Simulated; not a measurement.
System: MoH6, charge 0, multiplicity 1. 
Coordinates optimised at B3LYP-D3(BJ)/def2-TZVP:
```xyz
7

Mo     0.0065    -0.0062    -0.0618
H     -0.4539    -0.7860     1.3033
H     -0.7547     0.8525     1.1073
H     -0.5134    -1.5975    -0.2825
H     -1.0282     1.2068    -0.6180
H      0.8169     0.3087     1.3267
H      1.6615     0.2760    -0.2426
```
Charge 0, spin multiplicity 1.

Basis-set convergence of Hartree-Fock and MP2 correlation energies (hartree) with the program. Correlated levels leave the core frozen unless marked. No spin-orbit coupling. Frozen are the shells of the preceding noble gas and the d and f shells that filled before the atom's block. In def2 rows, elements after Kr have scalar-relativistic effective core potentials.

The T1 diagnostic of CCSD in the largest basis is 0.039.

```csv
basis,functions,E(HF),"E(corr, MP2)"
def2-SVP,61,-70.79941,-0.28233
def2-TZVPP,140,-70.82973,-0.34643
def2-QZVPP,261,-70.83529,-0.36080
```

Extrapolating the two largest sets (X = 3 and 4) as X^-3: E(corr) = (64·(-0.36080) - 27·(-0.34643))/37 = -0.3713 Eh, an estimate of the basis-set limit. The largest set recovers 97.2 % of it, the smallest 76.0 %.
